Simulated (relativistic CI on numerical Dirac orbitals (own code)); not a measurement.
Radial parameters of Sg CII

Method of calculation: Dirac-Coulomb-Breit CI, separate exchange-only KLI orbitals for each configuration, QED by a radiative potential, unscaled Slater integrals (own radial code, finite nucleus).

Slater integrals F^k, G^k are unscaled and averaged over j, outside the closed core 1s2; ζ comes from projecting the Hamiltonian with its Breit term on Σ l·s of the shell.

- 2s2 2p: ζ(2p) = 4.551e+07 cm⁻¹; <r>(2p) = 0.04166, <r^2>(2p) = 0.002175 (bohr units).
- 2s 2p2: F^2(2p,2p) = 2.1504e+06, G^1(2s,2p) = 2.4555e+06, ζ(2p) = 4.5502e+07 cm⁻¹; <r>(2s) = 0.0434, <r^2>(2s) = 0.002302, <r>(2p) = 0.04167, <r^2>(2p) = 0.002175 (bohr units).
- 2p3: F^2(2p,2p) = 2.1491e+06, ζ(2p) = 4.5495e+07 cm⁻¹; <r>(2p) = 0.0417, <r^2>(2p) = 0.002178 (bohr units).

Averages of the first 10 configurations, taken without configuration mixing, which lowers the lowest level and can move excited configurations by several eV; other configurations of the list can lie among them:

```
Configuration  Parity  States  Average energy above the lowest level (eV)
       2s2 2p     odd       6                                      5642.1
       2s 2p2    even      30                                     11722.5
          2p3     odd      20                                     17908.7
       2s2 3s    even       2                                     26389.4
       2s2 3p     odd       6                                     28210.5
       2s2 3d    even      10                                     29449.7
       2p2 3s    even      30                                     38579.1
       2p2 3p     odd      90                                     40373.5
     2s 2p 3s     odd      24                                     32431.2
       2p2 3d    even     150                                     41616.2
```

The calculation behind this took 1 s (wall time) on one thread (processor not recorded).
